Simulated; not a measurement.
Si₂RuC₄Cl₆O₄⁺, that is trans-Ru(SiCl3)2(CO)4 with one electron fewer. Total charge 1; doublet. Geometry r2SCAN-D4/def2-SVP, that of the neutral singlet; atoms count from 1.

```xyz
17

Ru   -0.0010   -0.0003    0.0008
Si   -0.3301    2.3868    0.4752
Cl    0.0130    2.9172    2.4576
Cl    0.8838    3.6351   -0.6650
Cl   -2.2847    2.9817    0.0639
Si    0.3313   -2.3866   -0.4759
Cl   -0.8915   -3.6402    0.6486
Cl    0.0055   -2.9088   -2.4633
Cl    2.2830   -2.9822   -0.0508
C    -1.7328   -0.3648    0.8126
O    -2.7470   -0.5785    1.2877
C     1.7314    0.3635   -0.8106
O     2.7457    0.5763   -1.2857
C     0.8663   -0.2751    1.7220
O     1.3746   -0.4362    2.7299
C    -0.8691    0.2753   -1.7200
O    -1.3785    0.4369   -2.7272
```

In the def2 sets Ru takes a core potential; there is no spin–orbit coupling. Single mean-field runs in def2-TZVP are fitted with def2-universal-jkfit.

Estimate the Mulliken populations from the PBE0/def2-TZVP orbitals of the program.


| atom | charge (e) | spin (α − β) | d electrons |
| --- | --- | --- | --- |
| Ru1 | 0.03 | 0.11 | 6.86 |
| Si2 | 0.52 | 0.19 | – |
| Cl3 | -0.09 | 0.08 | – |
| Cl4 | -0.09 | 0.08 | – |
| Cl5 | -0.10 | 0.08 | – |
| Si6 | 0.52 | 0.19 | – |
| Cl7 | -0.09 | 0.08 | – |
| Cl8 | -0.09 | 0.08 | – |
| Cl9 | -0.10 | 0.08 | – |
| C10 | 0.08 | -0.01 | – |
| O11 | 0.03 | 0.02 | – |
| C12 | 0.08 | -0.01 | – |
| O13 | 0.03 | 0.02 | – |
| C14 | 0.08 | -0.01 | – |
| O15 | 0.03 | 0.02 | – |
| C16 | 0.08 | -0.01 | – |
| O17 | 0.03 | 0.02 | – |
Mulliken values depend strongly on the basis.

Where does the spin sit?

Summed by element: Ru 0.11, Si 0.38, Cl 0.48, C -0.05, O 0.08, of 1 unpaired in all. Largest on single atoms: Si6 0.19, Si2 0.19, Ru1 0.11.

And the Mayer bond orders between heavy atoms (over 0.3)?

Ru1–Si2 0.71 (2.46 Å); Ru1–Si6 0.71 (2.46 Å); Ru1–C10 0.87 (1.95 Å); Ru1–C12 0.87 (1.95 Å); Ru1–C14 0.87 (1.95 Å); Ru1–C16 0.87 (1.95 Å); Si2–Cl3 1.22 (2.08 Å); Si2–Cl4 1.21 (2.08 Å); Si2–Cl5 1.20 (2.08 Å); Si6–Cl7 1.21 (2.08 Å); Si6–Cl8 1.22 (2.08 Å); Si6–Cl9 1.20 (2.08 Å); C10–O11 2.42 (1.14 Å); C12–O13 2.42 (1.14 Å); C14–O15 2.42 (1.14 Å); C16–O17 2.42 (1.14 Å).
